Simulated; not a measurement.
Neutral roentgenium inside a hard spherical wall (all orbitals vanish at R), configuration held at [Rn] 5f14 6d10 7s1 and not refilled when levels cross. Calculated with a radial shooting solver on a logarithmic mesh with Libxc functionals: scalar-relativistic Kohn-Sham, r2SCAN, spin-polarised, spherical densities, finite nucleus; open shells are filled with parallel spins first (spin-orbit coupling, left out, can overturn this in heavy ions); meta-GGA in the generalised Kohn-Sham scheme; Fermi nuclear charge, rms radius 6.05 fm (estimated from 0.836 A^(1/3) + 0.57 fm). Eigenvalues in eV for spin up, with the zero of energy where the potential of the charges vanishes at infinity; a dash marks a level that is unbound or too diffuse for the functional's potential to be trusted. A positive occupied level is held by the wall or, in an anion where self-interaction has pushed it up, behind a barrier. The pressure on the wall is -dE/dV.

R (bohr),E (hartree),kinetic (hartree),e(5f),e(6p),e(7s),e(6d),"e(7p, empty)","e(7d, empty)",pressure (GPa)
free,-45787.0757,60120.121,-63.988,-57.392,-9.055,-6.772,-,-,0
12,-45787.0757,60120.121,-63.988,-57.392,-9.054,-6.772,-0.490,2.615,< 0.0001
10,-45787.0757,60120.122,-63.985,-57.388,-9.052,-6.769,-0.396,3.665,0.00118
7,-45787.0726,60120.153,-63.825,-57.234,-8.931,-6.633,0.386,7.799,0.228
5,-45787.0053,60120.634,-62.193,-55.695,-7.527,-5.278,4.075,18.129,10.5
3.5,-45786.2114,60124.785,-53.705,-48.145,1.862,2.041,21.289,49.864,292
3,-45784.8982,60130.831,-45.493,-41.183,13.455,9.823,40.286,78.779,1080
1.5,-45705.2697,60441.760,91.190,110.03,373.63,210.43,501.42,624.65,270000

Time and hardware: 8 timed runs behind this needed 0.32 to 0.36 s of wall time each (median 0.34 s), on one thread (processor not recorded).
